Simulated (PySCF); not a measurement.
ClLi, triplet, geometry from GFN2-xTB (such geometries of metal compounds can be far from the true shape) (a higher spin typed on purpose: for a closed-shell molecule this is an excited state).

Input for PySCF:
```python
from pyscf import gto, scf, dft

mol = gto.M(
    atom='''
Li   -0.00000000   -0.00000000   -2.11992297
Cl    0.00000000    0.00000000    0.37410405
''',
    basis='sto-3g',
    spin=2,
    verbose=4,
)

mf = dft.UKS(mol)
mf.xc = 'pbe'
mf.grids.atom_grid = (99, 590)
mf.grids.prune = None
mf.kernel()
```

Problem. What does this run give for the number of basis functions, Mulliken (on the basis functions themselves) charges in atom order, HOMO energy?

Solution. 
| Property | Result |
|---|---|
| number of basis functions | 14 |
| Mulliken (on the basis functions themselves) charges in atom order | Li1 -0.15, Cl2 0.15 |
| HOMO energy | -1.40 eV |

These values belong to the state on which the SCF converged, which isn't shown to be the lowest.
